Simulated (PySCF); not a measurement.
Members of one series of related molecules.

All values: CAM-B3LYP/def2-SVPD (PySCF) at GFN2-xTB geometries, gas phase, one conformer each. Core orbitals are frozen in the response; Δα² is half the sum of the squared differences of the principal polarisabilities.

Task: Rank by HOMO–LUMO gap, highest first.
A. `FC(c1ccco1)F`
B. `C=Cc1ccco1`
C. `FC(F)(F)Sc1ccco1`
D. `O=S(=O)(O)C1=CC=CO1`
E. `CC(=S)c1ccco1`
F. `CSc1ccco1`

Result: A (9.01 eV), D (8.85 eV), C (8.61 eV), F (8.03 eV), B (7.48 eV), E (6.14 eV).

Task: Rank by dipole moment, highest first.
A. `[F:1][CH:2]([F:3])[c:4]1[cH:5][cH:6][cH:7][o:8]1` with F1–C2–C4–C5 59°
B. `[CH3:1][O:2][C:3](=[O:4])[c:5]1[cH:6][cH:7][cH:8][o:9]1` with C1–O2–C3–O4 0°, O2–C3–C5–C6 180°
C. `[CH3:1][O:2][c:3]1[cH:4][cH:5][cH:6][o:7]1` with C1–O2–C3–C4 180° (2-methoxyfuran)
D. `[CH2:1]=[CH:2][c:3]1[cH:4][cH:5][cH:6][o:7]1` with C1–C2–C3–C4 180°
E. `[F:1][C:2]([F:3])([F:4])[S:5][c:6]1[cH:7][cH:8][cH:9][o:10]1` with C2–S5–C6–C7 -83°
F. `[O:1]=[S:2](=[O:3])([OH:4])[c:5]1[cH:6][cH:7][cH:8][o:9]1` with O1–S2–O4–H -8°, O1–S2–C5–C6 -131°

Result: F (4.54 D), E (2.73 D), A (2.52 D), B (1.93 D), C (0.96 D), D (0.80 D).

Task: Rank by mean static polarisability, highest first.
A. `COC1=CC=CO1`
B. `FC(F)c1ccco1`
C. `CC(=S)c1ccco1`
D. `c1cc(oc1)S(=O)(=O)O`
E. `CSc1ccco1`

Result: C (15.07 Å³), E (12.07 Å³), D (11.37 Å³), A (9.51 Å³), B (8.97 Å³).

All values together:

```
           SMILES   formula  μ (D)  HOMO (eV)  LUMO (eV)  α (Å³)  Δα (Å³)  electrons  α per electron (Å³)
    CC(=S)c1ccco1    C6H6OS   3.60      -7.64      -1.51   15.07    11.81         66                0.228
   COC(=O)c1ccco1    C6H6O3   1.93      -8.37      -0.24   12.00     7.83         66                0.182
        CSc1ccco1    C5H6OS   1.03      -6.96       1.07   12.07     6.84         60                0.201
        COc1ccco1    C5H6O2   0.96      -7.15       1.34    9.51     4.81         52                0.183
       C=Cc1ccco1     C6H6O   0.80      -7.33       0.15   11.35     8.62         50                0.227
     FC(F)c1ccco1   C5H4F2O   2.52      -8.48       0.53    8.97     4.16         60                0.149
 FC(F)(F)Sc1ccco1  C5H3F3OS   2.73      -8.52       0.08   12.17     5.75         84                0.145
O=S(=O)(O)c1ccco1   C4H4O4S   4.54      -8.98      -0.13   11.37     5.31         76                0.150
```

Conformers: `[CH3:1][C:2](=[S:3])[c:4]1[cH:5][cH:6][cH:7][o:8]1` with C1–C2–C4–C5 180°; `[CH3:1][O:2][C:3](=[O:4])[c:5]1[cH:6][cH:7][cH:8][o:9]1` with C1–O2–C3–O4 0°, O2–C3–C5–C6 180°; `[CH3:1][S:2][c:3]1[cH:4][cH:5][cH:6][o:7]1` with C1–S2–C3–C4 180°; `[CH3:1][O:2][c:3]1[cH:4][cH:5][cH:6][o:7]1` with C1–O2–C3–C4 180°; `[CH2:1]=[CH:2][c:3]1[cH:4][cH:5][cH:6][o:7]1` with C1–C2–C3–C4 180°; `[F:1][CH:2]([F:3])[c:4]1[cH:5][cH:6][cH:7][o:8]1` with F1–C2–C4–C5 59°; `[F:1][C:2]([F:3])([F:4])[S:5][c:6]1[cH:7][cH:8][cH:9][o:10]1` with C2–S5–C6–C7 -83°; `[O:1]=[S:2](=[O:3])([OH:4])[c:5]1[cH:6][cH:7][cH:8][o:9]1` with O1–S2–O4–H -8°, O1–S2–C5–C6 -131°.

Task: How closely does the mean polarisability follow the number of electrons in this set?

Result: The correlation coefficient is 0.36; α per electron runs from 0.145 to 0.228 Å³.

Cost: 8 timed runs behind this (TDDFT CAM-B3LYP/def2-SVPD; inputs of 12 to 15 atoms) took 23 to 85 s of wall time each (median 40 s), on one thread (processor not recorded).
